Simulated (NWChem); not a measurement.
System: CH7BO; SMILES of its parts B.CO

Here is an NWChem input.

```
start job
memory heap 200 mb stack 900 mb global 1100 mb
geometry units angstroms noautoz
  B     -0.255256     1.412396     0.011451
  H     -0.911315     1.370954    -1.023150
  H     -0.920802     1.413528     1.032440
  H      0.668891     2.208060    -0.005128
  C     -0.294140    -1.194585    -0.021079
  O      0.525078    -0.032186     0.061248
  H     -0.883144    -1.191580    -0.950645
  H     -0.974952    -1.152887     0.836749
  H      0.336626    -2.091968     0.045336
  H      1.187666    -0.028638    -0.641222
end
basis spherical
  * library def2-svp
end
dft
  xc xpbe96 cpbe96
  iterations 150
  mulliken
end
task dft energy
```

Excerpt of the output:

```
             Northwest Computational Chemistry Package (NWChem) 7.3.0
             --------------------------------------------------------

 C1  symmetry detected

                             Geometry "geometry" -> ""
                             -------------------------

 Output coordinates in angstroms (scale by  1.889725989 to convert to a.u.)

  No.       Tag          Charge          X              Y              Z
 ---- ---------------- ---------- -------------- -------------- --------------
    1 B                    5.0000    -0.25291965     1.40437382    -0.00050111
    2 H                    1.0000    -0.88039737     1.34617367    -1.05188807
    3 H                    1.0000    -0.94586841     1.41217489     1.00206183
    4 H                    1.0000     0.66557892     2.20672248    -0.00137423
    5 C                    6.0000    -0.27211850    -1.20302738    -0.00374090
    6 O                    8.0000     0.53617008    -0.03363619     0.08714976
    7 H                    1.0000    -0.83573305    -1.21507959    -0.94884464
    8 H                    1.0000    -0.97620000    -1.15664439     0.83484747
    9 H                    1.0000     0.36306814    -2.09482423     0.09011668
   10 H                    1.0000     1.21750037    -0.03313816    -0.59716620

 Effective nuclear repulsion energy (a.u.)      81.0238170311

  pbe96 is a nonlocal functional; adding pw91lda local functional.

                                 NWChem DFT Module
                                 -----------------

 Summary of "ao basis" -> "ao basis" (spherical)
 ------------------------------------------------------------------------------
       Tag                 Description            Shells   Functions and Types
 ---------------- ------------------------------  ------  ---------------------
 B                          def2-svp                 6       14   3s2p1d
 H                          def2-svp                 3        5   2s1p
 C                          def2-svp                 6       14   3s2p1d
 O                          def2-svp                 6       14   3s2p1d

            General Information
            -------------------
          SCF calculation type: DFT
          Wavefunction type:  closed shell.
          No. of atoms     :    10
          No. of electrons :    26
           Alpha electrons :    13
            Beta electrons :    13
          Charge           :     0
          Spin multiplicity:     1
          Use of symmetry is: off; symmetry adaption is: off
          Maximum number of iterations: 150
          AO basis - number of functions:    77
                     number of shells:    39
          Convergence on energy requested:  1.00D-06
          Convergence on density requested:  1.00D-05
          Convergence on gradient requested:  5.00D-04

              XC Information
              --------------
          PerdewBurkeErnzerhof Exchange Functional  1.000
            Perdew 1991 LDA Correlation Functional  1.000 local
           PerdewBurkeErnz. Correlation Functional  1.000 non-local

             Grid Information
             ----------------
          Grid used for XC integration:  medium
          Radial quadrature: Mura-Knowles
          Angular quadrature: Lebedev.
          Tag              B.-S. Rad. Rad. Pts. Rad. Cut. Ang. Pts.
          ---              ---------- --------- --------- ---------
          B                   0.85       49          10.0       434
          H                   0.35       45          11.0       434
          C                   0.70       49          10.0       434
          O                   0.60       49           7.0       434
          Grid pruning is: on
          Number of quadrature shells:   462
          Spatial weights used:  Erf1

      Superposition of Atomic Density Guess
      -------------------------------------

 Sum of atomic energies:        -140.31491212

      Non-variational initial energy
      ------------------------------

 Total energy =    -141.881611
 1-e energy   =    -349.229725
 2-e energy   =     126.324297
 HOMO         =      -0.371251
 LUMO         =       0.057154

     ---------------------------------------------
      Total Density - Mulliken Population Analysis
     ---------------------------------------------

    Atom       Charge   Shell Charges
 -----------   ------   -------------------------------------------------------
    1 B    5     5.13   1.99  0.89  0.25  1.43  0.52  0.06
    2 H    1     1.09   0.74  0.34  0.01
    3 H    1     1.09   0.74  0.33  0.01
    4 H    1     1.08   0.74  0.33  0.01
    5 C    6     5.85   1.99  0.92  0.21  1.83  0.86  0.04
    6 O    8     8.36   1.99  1.07  0.60  2.90  1.79  0.01
    7 H    1     0.92   0.69  0.21  0.02
    8 H    1     0.92   0.69  0.21  0.02
    9 H    1     0.91   0.68  0.21  0.02
   10 H    1     0.64   0.52  0.06  0.06

   convergence    iter        energy       DeltaE   RMS-Dens  Diis-err
 ---------------- ----- ----------------- --------- --------- ---------
 d= 0,ls=0.0,diis     1   -142.0068458454 -2.23D+02  9.36D-03  3.48D-01
 d= 0,ls=0.0,diis     2   -142.0278344017 -2.10D-02  4.68D-03  1.82D-01
 d= 0,ls=0.0,diis     3   -142.0448222905 -1.70D-02  1.64D-03  4.63D-02
 d= 0,ls=0.0,diis     4   -142.0498464136 -5.02D-03  5.06D-04  3.28D-03
 d= 0,ls=0.0,diis     5   -142.0501296783 -2.83D-04  1.51D-04  4.11D-04
  Resetting Diis
 d= 0,ls=0.0,diis     6   -142.0501709575 -4.13D-05  2.48D-05  3.23D-06
 d= 0,ls=0.0,diis     7   -142.0501714054 -4.48D-07  6.67D-06  6.86D-08

         Total DFT energy =     -142.050171405353
      One electron energy =     -351.605186525816
           Coulomb energy =      148.956443590040
    Exchange-Corr. energy =      -20.425245500699
 Nuclear repulsion energy =       81.023817031122

 Numeric. integr. density =       25.999996721526

                       DFT Final Molecular Orbital Analysis
                       ------------------------------------

 Vector   11  Occ=2.000000D+00  E=-3.126088D-01
              MO Center=  8.7D-02,  6.0D-02,  7.6D-02, r^2= 2.6D+00
   Bfn.  Coefficient  Atom+Function         Bfn.  Coefficient  Atom+Function
  ----- ------------  ---------------      ----- ------------  ---------------
    49      0.325619   6 O  pz               47      0.282737   6 O  px
    52      0.231285   6 O  pz               58      0.220424   7 H  s
    48     -0.202624   6 O  py               50      0.200759   6 O  px
    35     -0.172998   5 C  pz               68     -0.172991   9 H  s
     5     -0.156216   1 B  py               20      0.144673   3 H  s

 Vector   12  Occ=2.000000D+00  E=-2.421476D-01
              MO Center= -1.1D-01,  1.6D+00,  2.2D-01, r^2= 1.8D+00
   Bfn.  Coefficient  Atom+Function         Bfn.  Coefficient  Atom+Function
  ----- ------------  ---------------      ----- ------------  ---------------
     4      0.332606   1 B  px               25     -0.331573   4 H  s
    20      0.281883   3 H  s                26     -0.178796   4 H  s
     5      0.174147   1 B  py               21      0.148706   3 H  s
     6     -0.147261   1 B  pz                7     -0.133816   1 B  px
     9      0.069827   1 B  pz               34     -0.066150   5 C  py

 Vector   13  Occ=2.000000D+00  E=-2.314666D-01
              MO Center= -4.7D-01,  1.3D+00, -2.5D-01, r^2= 2.0D+00
   Bfn.  Coefficient  Atom+Function         Bfn.  Coefficient  Atom+Function
  ----- ------------  ---------------      ----- ------------  ---------------
     6      0.353982   1 B  pz               15      0.349682   2 H  s
    16      0.223407   2 H  s                20     -0.214222   3 H  s
    49      0.194355   6 O  pz               21     -0.146794   3 H  s
    25     -0.131734   4 H  s                52      0.127744   6 O  pz
     4      0.119332   1 B  px                9     -0.105205   1 B  pz

 Vector   14  Occ=0.000000D+00  E=-1.566593D-02
              MO Center=  8.6D-01, -2.0D-01, -5.3D-01, r^2= 3.4D+00
   Bfn.  Coefficient  Atom+Function         Bfn.  Coefficient  Atom+Function
  ----- ------------  ---------------      ----- ------------  ---------------
    74      0.999470  10 H  s                46     -0.825420   6 O  s
    32     -0.604631   5 C  s                69      0.430965   9 H  s
     3     -0.415971   1 B  s                37      0.379337   5 C  py
    59      0.317913   7 H  s                45     -0.234360   6 O  s
    52      0.230808   6 O  pz               64      0.219080   8 H  s

 Vector   15  Occ=0.000000D+00  E= 4.560481D-02
              MO Center= -2.5D-01, -1.7D+00, -7.1D-02, r^2= 4.3D+00
   Bfn.  Coefficient  Atom+Function         Bfn.  Coefficient  Atom+Function
  ----- ------------  ---------------      ----- ------------  ---------------
    32      2.420224   5 C  s                69     -1.404608   9 H  s
    59     -1.005893   7 H  s                64     -0.874251   8 H  s
    46     -0.584172   6 O  s                31      0.354487   5 C  s
    51      0.175856   6 O  py               30     -0.167949   5 C  s
    74      0.160924  10 H  s                26     -0.143926   4 H  s

 Vector   16  Occ=0.000000D+00  E= 6.509355D-02
              MO Center= -1.7D-01, -4.9D-01,  1.5D-01, r^2= 5.2D+00
   Bfn.  Coefficient  Atom+Function         Bfn.  Coefficient  Atom+Function
  ----- ------------  ---------------      ----- ------------  ---------------
    64      1.091106   8 H  s                36      0.903114   5 C  px
    69     -0.877384   9 H  s                74     -0.776980  10 H  s
    59      0.620802   7 H  s                 7      0.437576   1 B  px
     8     -0.396790   1 B  py               32     -0.349308   5 C  s
    33      0.338622   5 C  px               21      0.301961   3 H  s

     ---------------------------------------------
      Total Density - Mulliken Population Analysis
     ---------------------------------------------

[...]
```

Level: PBE/def2-SVP. The geometry was optimised at PBE0/def2-SVP.
